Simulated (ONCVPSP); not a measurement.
## PBE ONCV dataset for radium, scalar-relativistic all-electron reference.

The input file (ONCVPSP 4.0.1):

```
# ATOM AND REFERENCE CONFIGURATION
# atsym  z   nc   nv     iexc    psfile
  Ra 88.00   15    1        4      upf
#
#   n    l    f
    1    0    2.00
    2    0    2.00
    2    1    6.00
    3    0    2.00
    3    1    6.00
    3    2   10.00
    4    0    2.00
    4    1    6.00
    4    2   10.00
    4    3   14.00
    5    0    2.00
    5    1    6.00
    5    2   10.00
    6    0    2.00
    6    1    6.00
    7    0    2.00
#
# PSEUDOPOTENTIAL AND OPTIMIZATION
# lmax
    2
#
#   l,   rc,      ep,       ncon, nbas, qcut
    0    4.00    0.00    4    8    1.60
    1    4.10    0.10    4    8    2.30
    2    3.40    0.22    3    7    3.40
#
# LOCAL POTENTIAL
# lloc, lpopt,  rc(5),   dvloc0
    4    5    3.05    0.00
#
# VANDERBILT-KLEINMAN-BYLANDER PROJECTORs
# l, nproj, debl
    0    3    3.90
    1    2    3.90
    2    3    3.20
#
# MODEL CORE CHARGE
# icmod, fcfact, rcfact
    3    3.75    1.65
#
# LOG DERIVATIVE ANALYSIS
# epsh1, epsh2, depsh
   -2.00    5.00    0.02
#
# OUTPUT GRID
# rlmax, drl
    6.00    0.01
#
# TEST CONFIGURATIONS
# ncnf
    4
# nvcnf
#   n    l    f
    1
    7    0    1.00
#
    1
    7    0    1.50
#
    2
    7    0    1.00
    7    1    1.00
#
    2
    7    0    1.50
    6    2    0.50
#
```

Command:

```bash
oncvpsp.x < Ra.dat > Ra.out
```

Resulting log (shortened: citation, most of the input echo, consistency checks and plot data are left out):

```
ONCVPSP  (Optimized Norm-Conservinng Vanderbilt PSeudopotential)
scalar-relativistic version 4.0.1

#   n    l    f        energy (Ha)
    1    0    2.00    -3.8309009E+03
    2    0    2.00    -7.0402255E+02
    2    1    6.00    -5.9288558E+02
    3    0    2.00    -1.7463542E+02
    3    1    6.00    -1.4342973E+02
    3    2   10.00    -1.1457413E+02
    4    0    2.00    -4.2846105E+01
    4    1    6.00    -3.2640982E+01
    4    2   10.00    -2.1766859E+01
    4    3   14.00    -1.0014265E+01
    5    0    2.00    -8.9099918E+00
    5    1    6.00    -5.8659073E+00
    5    2   10.00    -2.5431269E+00
    6    0    2.00    -1.2849717E+00
    6    1    6.00    -6.0928112E-01
    7    0    2.00    -1.2059893E-01

Reference configufation results
  iterations    23
  all-electron total energy (Ha)   -2.49743103D+04

Begin loop to  construct optimized pseudo wave functions
and semi-local pseudopoentials for all angular momenta

   Wellstate for l =  0  n = 12
     eigenvalue =   3.7794
     asymptotic potential =   4.2794
     half-point radius =  6.8268

   Wellstate for l =  0  n = 14
     eigenvalue =   7.6794
     asymptotic potential =   8.1794
     half-point radius =  6.2355

Calculating optimized projector #   1

 for l=   0

    Fraction of norm inside rc  0.352491
    Optimizing pswf for qcut=   1.60 a_B^-1,  ecut=   1.28 Ha
    Residual kinetic energy error=  5.77D-04 Ha

    Energy error per electron        Cutoff
         Ha          eV             Ha
         0.01000     0.27211        0.60
         0.00100     0.02721        1.23
         0.00010     0.00272        3.78
         0.00001     0.00027        9.65

Calculating optimized projector #   2

 for l=   0

    Fraction of norm inside rc  0.158415
    Optimizing pswf for qcut=   1.60 a_B^-1,  ecut=   1.28 Ha
    Residual kinetic energy error=  7.48D-01 Ha

    Energy error per electron        Cutoff
         Ha          eV             Ha
         0.01000     0.27211       13.61
         0.00100     0.02721       16.99
         0.00010     0.00272       23.21
         0.00001     0.00027       37.28

Calculating optimized projector #   3

 for l=   0

    Fraction of norm inside rc  0.141917
    Optimizing pswf for qcut=   1.60 a_B^-1,  ecut=   1.28 Ha
    Residual kinetic energy error=  1.39D+00 Ha

    Energy error per electron        Cutoff
         Ha          eV             Ha
         0.01000     0.27211       19.04
         0.00100     0.02721       23.79
         0.00010     0.00272       35.73
         0.00001     0.00027       57.01

WARNING wellstate: moderately localized bound state found for n= 7 l=  1
WARNING scattering state with energy  0.05000000
WARNING will be used for the first projector

   Wellstate for l =  1  n =  7
     eigenvalue =   0.0500
     asymptotic potential =   0.5500
     half-point radius =  6.9241

   Wellstate for l =  1  n = 12
     eigenvalue =   3.9500
     asymptotic potential =   4.4500
     half-point radius =  6.9489

Calculating optimized projector #   1

 for l=   1

    Fraction of norm inside rc  0.298704
    Optimizing pswf for qcut=   2.30 a_B^-1,  ecut=   2.64 Ha
    Residual kinetic energy error=  4.25D-04 Ha

    Energy error per electron        Cutoff
         Ha          eV             Ha
         0.01000     0.27211        0.62
         0.00100     0.02721        2.35
         0.00010     0.00272        9.99
         0.00001     0.00027       13.08

Calculating optimized projector #   2

 for l=   1

    Fraction of norm inside rc  0.159272
    Optimizing pswf for qcut=   2.30 a_B^-1,  ecut=   2.64 Ha
    Residual kinetic energy error=  5.30D-01 Ha

    Energy error per electron        Cutoff
         Ha          eV             Ha
         0.01000     0.27211       12.26
         0.00100     0.02721       16.09
         0.00010     0.00272       19.58
         0.00001     0.00027       27.31

WARNING wellstate: moderately localized bound state found for n= 6 l=  2
WARNING scattering state with energy  0.05000000
WARNING will be used for the first projector

   Wellstate for l =  2  n =  7
     eigenvalue =   0.0500
     asymptotic potential =   0.5500
     half-point radius = 25.1176

   Wellstate for l =  2  n = 10
     eigenvalue =   3.2500
     asymptotic potential =   3.7500
     half-point radius =  5.9173

   Wellstate for l =  2  n = 12
     eigenvalue =   6.4500
     asymptotic potential =   6.9500
     half-point radius =  5.6911

Calculating optimized projector #   1

 for l=   2

    Fraction of norm inside rc  0.100383
    Optimizing pswf for qcut=   3.41 a_B^-1,  ecut=   5.80 Ha
    Residual kinetic energy error=  9.09D-08 Ha

    Energy error per electron        Cutoff
         Ha          eV             Ha
         0.01000     0.27211        1.61
         0.00100     0.02721        2.76
         0.00010     0.00272        3.71
         0.00001     0.00027        4.59

Calculating optimized projector #   2

 for l=   2

    Fraction of norm inside rc  0.164813
    Optimizing pswf for qcut=   3.41 a_B^-1,  ecut=   5.80 Ha
    Residual kinetic energy error=  1.22D-03 Ha

    Energy error per electron        Cutoff
         Ha          eV             Ha
         0.01000     0.27211        5.31
         0.00100     0.02721        6.45
         0.00010     0.00272       12.19
         0.00001     0.00027       26.84

Calculating optimized projector #   3

 for l=   2

    Fraction of norm inside rc  0.135703
    Optimizing pswf for qcut=   3.41 a_B^-1,  ecut=   5.80 Ha
    Residual kinetic energy error=  1.18D+00 Ha

    Energy error per electron        Cutoff
         Ha          eV             Ha
         0.01000     0.27211       10.10
         0.00100     0.02721       12.69
         0.00010     0.00272       14.78
         0.00001     0.00027       20.64

Construct Vanderbilt / Kleinmman-Bylander projectors

B matrix Hermiticity error, ll=   0
   1   2    8.9282E-05
   1   3    2.1263E-04
   2   3   -1.3119E-04

  Orthonormal projector coefficients  8.6471E+00  5.8760E+00  3.3951E-01

B matrix Hermiticity error, ll=   1
   1   2    9.0312E-05

  Orthonormal projector coefficients  3.7509E+00  6.8921E-01

B matrix Hermiticity error, ll=   2
   1   2    4.3097E-05
   1   3    1.2166E-04
   2   3   -1.5709E-04

  Orthonormal projector coefficients  1.6960E+00  6.5137E-01  1.1032E-01

Model core correction analysis
  based on d2Exc/dn_idn_j

d2excae - all-electron derivatives

   -2.393811D-02

d2excps - pseudofunction derivatives with no core correction

   -2.840209D-02

rms 2nd derivative error    4.463977E-03

rmatch, rhocmatch    3.5106    0.0412

Teter function model core charge with specified parameters

d2excps - pseudofunction derivatives with core correction

   -1.847962D-02

rms 2nd derivative error    5.458491E-03

Pseudoatom total energy   -0.587693

Diagnostic tests using Vanderbilt-Kleinman-Bylander pseudopotentials
  1 or more projectors used as specified by nproj input data

   l    rcore       rmatch      e in        delta e   norm test  slope test

   0   4.0044413   4.1260248  -0.1205989  -0.0000001   1.0000064   1.0000394
run_diag: lschvkbbe ERROR   2   3   0  60  3.77940107E+00  4.20734118E+00
   0   4.0044413   4.1260248   3.7794011   0.4279401   6.2723715   0.3833299
run_diag: lschvkbbe ERROR   3   4   0  60  7.67940106E+00  6.86146096E+00
   0   4.0044413   4.1260248   7.6794011  -0.8179401   0.1739197   1.4753396

   1   4.1014163   4.2259442   0.0500000   0.0000005   1.0000414   1.0000414
   1   4.1014163   4.2259442   3.9500000   0.0000510   0.9999707   0.9999707

   2   3.4071908   3.5106405   0.0500000   0.0000007   0.9999996   0.9999996
   2   3.4071908   3.5106405   3.2500000  -0.0000512   1.0002268   1.0002268
   2   3.4071908   3.5106405   6.4500000   0.0000024   1.0001165   1.0001165

 Testing for bound ghosts
   n   l    E NL Schr. Eq   E Basis Diag.   E Cutoff

   1   0       -0.120599       -0.120077     21.63

   2   1       -0.037649       -0.032104     17.82

   3   2       -0.048256       -0.045358     29.73

 Testing for highly-localized positive-energy ghosts
       l    <radius>/rc     E Basis Diag.   E Cutoff

       0        0.764001        8.042533     21.63  WARNING - GHOST(+)

       1        0.913286        3.074209     17.82  WARNING - GHOST(+)

Test configuration 0

   n   l     f        eae           eps        diff
   1   0  2.0000-3830.90094581
   2   0  2.0000 -704.02254607
   2   1  6.0000 -592.88558064
   3   0  2.0000 -174.63541542
   3   1  6.0000 -143.42973143
   3   2 10.0000 -114.57413411
   4   0  2.0000  -42.84610549
   4   1  6.0000  -32.64098220
   4   2 10.0000  -21.76685889
   4   3 14.0000  -10.01426514
   5   0  2.0000   -8.90999178
   5   1  6.0000   -5.86590726
   5   2 10.0000   -2.54312686
   6   0  2.0000   -1.28497173
   6   1  6.0000   -0.60928112
   7   0  2.0000   -0.12059893   -0.12059902   -9.78D-08

    Total energies and differences
      AE_ref= -2.49743103D+04  AE_tst= -2.49743103D+04  dif=  0.00D+00
      PS_ref= -5.87693267D-01  PS_tst= -5.87693267D-01  dif=  7.77D-16
      PSP excitation error= -7.77D-16

Test configuration 1

   n   l     f        eae           eps        diff
   1   0  2.0000-3831.11208771
   2   0  2.0000 -704.23353264
   2   1  6.0000 -593.09655715
   3   0  2.0000 -174.84636500
   3   1  6.0000 -143.64067711
   3   2 10.0000 -114.78508317
   4   0  2.0000  -43.05696922
   4   1  6.0000  -32.85182607
   4   2 10.0000  -21.97768594
   4   3 14.0000  -10.22508493
   5   0  2.0000   -9.12050053
   5   1  6.0000   -6.07626928
   5   2 10.0000   -2.75315950
   6   0  2.0000   -1.49371631
   6   1  6.0000   -0.81570177
   7   0  1.0000   -0.28321674   -0.29089912   -7.68D-03

    Total energies and differences
      AE_ref= -2.49743103D+04  AE_tst= -2.49741101D+04  dif=  2.00D-01
      PS_ref= -5.87693267D-01  PS_tst= -3.83975889D-01  dif=  2.04D-01
      PSP excitation error= -3.59D-03

Test configuration 2

   n   l     f        eae           eps        diff
   1   0  2.0000-3831.00144089
   2   0  2.0000 -704.12298099
   2   1  6.0000 -592.98601152
   3   0  2.0000 -174.73583655
   3   1  6.0000 -143.53015106
   3   2 10.0000 -114.67455501
   4   0  2.0000  -42.94649373
   4   1  6.0000  -32.74136276
   4   2 10.0000  -21.86723292
   4   3 14.0000  -10.11463637
   5   0  2.0000   -9.01024266
   5   1  6.0000   -5.96610098
   5   2 10.0000   -2.64319147
   6   0  2.0000   -1.38455332
   6   1  6.0000   -0.70798001
   7   0  1.5000   -0.19930253   -0.20270405   -3.40D-03

    Total energies and differences
      AE_ref= -2.49743103D+04  AE_tst= -2.49742305D+04  dif=  7.97D-02
      PS_ref= -5.87693267D-01  PS_tst= -5.07157533D-01  dif=  8.05D-02
      PSP excitation error= -8.12D-04

Test configuration 3

   n   l     f        eae           eps        diff
   1   0  2.0000-3830.95278282
   2   0  2.0000 -704.07437331
   2   1  6.0000 -592.93738018
   3   0  2.0000 -174.68731286
   3   1  6.0000 -143.48162432
   3   2 10.0000 -114.62602843
   4   0  2.0000  -42.89799741
   4   1  6.0000  -32.69286233
   4   2 10.0000  -21.81873036
   4   3 14.0000  -10.06613721
   5   0  2.0000   -8.96173216
   5   1  6.0000   -5.91754591
   5   2 10.0000   -2.59456452
   6   0  2.0000   -1.33605062
   6   1  6.0000   -0.65856625
   7   0  1.0000   -0.14772039   -0.14932821   -1.61D-03
   7   1  1.0000   -0.05926874   -0.05833705    9.32D-04

    Total energies and differences
      AE_ref= -2.49743103D+04  AE_tst= -2.49742242D+04  dif=  8.60D-02
      PS_ref= -5.87693267D-01  PS_tst= -5.00684769D-01  dif=  8.70D-02
      PSP excitation error= -9.68D-04

Test configuration 4

   n   l     f        eae           eps        diff
   1   0  2.0000-3830.89235845
   2   0  2.0000 -704.01331080
   2   1  6.0000 -592.87635686
   3   0  2.0000 -174.62623597
   3   1  6.0000 -143.42055496
   3   2 10.0000 -114.56491093
   4   0  2.0000  -42.83697806
   4   1  6.0000  -32.63184961
   4   2 10.0000  -21.75770941
   4   3 14.0000  -10.00511820
   5   0  2.0000   -8.90082444
   5   1  6.0000   -5.85671242
   5   2 10.0000   -2.53372178
   6   0  2.0000   -1.27535050
   6   1  6.0000   -0.60096356
   7   0  1.5000   -0.11717150   -0.11778298   -6.11D-04
   6   2  0.5000   -0.04423850   -0.04455971   -3.21D-04

    Total energies and differences
      AE_ref= -2.49743103D+04  AE_tst= -2.49742740D+04  dif=  3.63D-02
      PS_ref= -5.87693267D-01  PS_tst= -5.51290772D-01  dif=  3.64D-02
      PSP excitation error= -1.16D-04
```

The run took about 6.8 s on one core of a shared server CPU.
